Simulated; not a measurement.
## Ligand exchange: C4H9BrSi + C3H7N → C4H11NSi + C3H5Br

Species: C4H9BrSi `C=C[SiH](Br)CC`, singlet; C3H7N (allylamine) `C=CCN`, singlet; C4H11NSi `C=C[SiH](N)CC`, singlet; C3H5Br (allyl bromide) `C=CCBr`, singlet. The partners trade Br for NH2: Si–Br and C–NH2 bonds give way to Si–NH2 and C–Br.

Shapes, held fixed at every level: PBE0-D4/def2-TZVP. Flexible molecules stand in one conformer, not always the lowest. Programs: an electronic-structure code. Electronic energies: no zero-point or thermal term.

(1) Estimate ΔE of this reaction.

## Answers

(1) MP2/def2-TZVPP gives ΔE = +20.9 kJ/mol; the levels span +20.9 to +40.5. The median of the levels is +25.7. No measured value is set beside it here. Relativity is left out for Br. Outer-core shells of Br are correlated, in sets that cover them unevenly.

```csv
level,kind,ΔE (kJ/mol)
r2SCAN-D4/def2-TZVPP,meta-GGA,+21.6
PBE0-D4/def2-TZVPP,global hybrid,+26.9
wB97M-V/def2-TZVPP,range-separated hybrid,+23.9
wB97X-V/def2-TZVPP,range-separated hybrid,+25.7
MP2/def2-SVP,perturbation theory,+38.8
CCSD/def2-SVP,coupled cluster or CI,+40.5
MP2/def2-TZVPP,perturbation theory,+20.9
```

Time and hardware: 26 timed runs behind this (inputs of 9 to 17 atoms) needed 1.6 to 86 s of wall time each (median 5.3 s), on 2 to 4 threads of AMD EPYC 7R13 or Intel Xeon Platinum 8488C (where recorded), plus one NVIDIA H100 GPU for 12 of the runs. Some hosts and some GPUs were shared, and the program was a development build.
